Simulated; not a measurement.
## Ligand exchange: C2H5FMg + CHBr2Cl → C2H6Mg + CBr2ClF

Species: C2H5FMg `C[CH2][Mg][F]`, singlet; CHBr2Cl `ClC(Br)Br`, singlet; C2H6Mg `C[CH2][MgH]`, singlet; CBr2ClF (dibromochlorofluoromethane) `FC(Cl)(Br)Br`, singlet. The partners trade F for H: Mg–F and C–H bonds give way to Mg–H and C–F.

Shapes, held fixed at every level: PBE0-D4/def2-TZVP. Programs: an electronic-structure code. The zero-point and thermal change to 298 K, harmonic and unscaled (PBE0-D4/def2-TZVP), is -15.4 kJ/mol.

```json
{"level": "HF/def2-TZVPP", "kind": "Hartree–Fock", "ΔH(298 K) (kJ/mol)": "+263.0", "less CCSD(T)/def2-TZVPP": "+4.4", "core time (sum over the molecules)": "–"}
{"level": "PBE-D4/def2-TZVPP", "kind": "GGA", "ΔH(298 K) (kJ/mol)": "+240.9", "less CCSD(T)/def2-TZVPP": "-17.7", "core time (sum over the molecules)": "24 s"}
{"level": "B3LYP-D4/def2-TZVPP", "kind": "global hybrid", "ΔH(298 K) (kJ/mol)": "+254.2", "less CCSD(T)/def2-TZVPP": "-4.4", "core time (sum over the molecules)": "44 s"}
{"level": "PBE0-D4/def2-TZVPP", "kind": "global hybrid", "ΔH(298 K) (kJ/mol)": "+247.8", "less CCSD(T)/def2-TZVPP": "-10.8", "core time (sum over the molecules)": "30 s"}
{"level": "B2PLYP/def2-TZVPP", "kind": "double hybrid", "ΔH(298 K) (kJ/mol)": "+264.4", "less CCSD(T)/def2-TZVPP": "+5.8", "core time (sum over the molecules)": "47 s"}
{"level": "MP2/def2-SVP", "kind": "perturbation theory", "ΔH(298 K) (kJ/mol)": "+271.1", "less CCSD(T)/def2-TZVPP": "+12.5", "core time (sum over the molecules)": "–"}
{"level": "CCSD(T)/def2-SVP", "kind": "coupled cluster or CI", "ΔH(298 K) (kJ/mol)": "+257.8", "less CCSD(T)/def2-TZVPP": "-0.8", "core time (sum over the molecules)": "49 s"}
{"level": "CCSD(T)/def2-TZVPP", "kind": "coupled cluster or CI", "ΔH(298 K) (kJ/mol)": "+258.6", "less CCSD(T)/def2-TZVPP": "0.0", "core time (sum over the molecules)": "12 min"}
```

The highest level, CCSD(T)/def2-TZVPP, gives ΔH(298 K) = +258.6 kJ/mol; the levels span +240.9 to +271.1. The column of differences is taken from that level and isn't an error. No measured value is set beside it here. Relativity is left out for Br unless named. Correlated rows may include outer-core shells of Br, Mg, which these sets cover unevenly. Core time is wall time times threads, on shared x86 and Arm servers, and rough.

Timing: 28 timed runs behind this (inputs of 5 to 9 atoms) took 1.6 s to 1.9 min of wall time each (median 3.8 s), on 2 to 4 threads of AMD EPYC 7R13 or Arm Neoverse V1 (where recorded), plus one NVIDIA H100 GPU for one of the runs. Among them: PBE-D4/def2-TZVPP single point (4 runs), 1.6 to 2.9 s each on 2 to 4 threads; CCSD(T)/def2-SVP single point (4 runs), 1.7 to 6.5 s each on 2 to 4 threads; B3LYP-D4/def2-TZVPP single point (4 runs), 2.6 to 4 s each on 2 to 4 threads; PBE0-D4/def2-TZVP vibrational analysis (4 runs), 47 s to 1.8 min each on 2 to 4 threads. This isn't a like-for-like benchmark. Some hosts and some GPUs were shared with other jobs. The program was a development build.
